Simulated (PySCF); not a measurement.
## From computed data to an observable: oscillator strength and radiative lifetime

In(H)(Me)2(OH2) (C2H9InO), SMILES O.[CH3][InH][CH3] (of its parts, which are bonded in the computed structure), neutral, multiplicity 1.

Geometry optimised at B3LYP-D3(BJ)/def2-SVP. The structure was generated by enumeration; whether it is a known compound was not checked. The def2 effective core potentials stand for the cores of In; spin–orbit coupling is left out.

TDA-PBE/def2-SVPD run with PySCF puts the first singlet state with f over 0.02 at 5.29 eV (vertical), with the transition dipole (0.456, 0.003, 0.389) in atomic units.

Question: Find the oscillator strength, the wavelength and the radiative lifetime that this transition would have in vacuum if emission retraced absorption.

Answer: 
|μ|² = 0.3593 au, so |μ| = 1.52 D. ΔE = 5.29/27.211 = 0.1944 hartree. f = (2/3) ΔE |μ|² = 0.047 (the program prints 0.047).
λ = 1239.84/5.29 = 234 nm; ν = 42667 cm⁻¹.
Einstein's coefficient A = 0.6670 ν² f s⁻¹ (ν in cm⁻¹) = 5.7e7 s⁻¹, so τ = 1/A = 18 ns. This state is S3; the lower singlets have f = 0.001, 0.005. The figure is the radiative limit of this one transition; relaxation, internal conversion, crossing to triplets and a medium change what is measured.
